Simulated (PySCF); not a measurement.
Cost against size for one kind of job: GIAO PBE0/pcSseg-1 NMR shielding, non-relativistic, gas phase in PySCF 2.14.0, density-fitted response routines; work: shieldings, ring-centre shieldings, charges and field gradients. Hardware: one thread of an Arm Neoverse V1, no GPU, shared host. Times come from a shared host and carry two figures at best.

```json
{"species (SMILES)": "[pH]1[pH][pH][pH][pH]1", "atoms": "10", "electrons": "80", "basis functions": "145", "SCF cycles": "12", "wall time": "14 s"}
{"species (SMILES)": "CO/C=N/C1C=C1", "atoms": "14", "electrons": "52", "basis functions": "154", "SCF cycles": "14", "wall time": "16 s"}
{"species (SMILES)": "FC[C@@H]1CC[SiH2]1", "atoms": "15", "electrons": "56", "basis functions": "154", "SCF cycles": "13", "wall time": "?"}
{"species (SMILES)": "CCc1ccpc(C)p1", "atoms": "19", "electrons": "82", "basis functions": "217", "SCF cycles": "14", "wall time": "42 s"}
{"species (SMILES)": "[SiH3]O[SiH2]C[SiH]1NCCN1", "atoms": "23", "electrons": "96", "basis functions": "244", "SCF cycles": "14", "wall time": "67 s"}
```

**Question.** Estimate the withheld figures.

**Answer.** `FC[C@@H]1CC[SiH2]1`: 16 s.

**Question.** Which species took longest, and how many times the shortest run?

**Answer.** `[SiH3]O[SiH2]C[SiH]1NCCN1`, at 67 s: about 4.8 times the shortest (14 s).
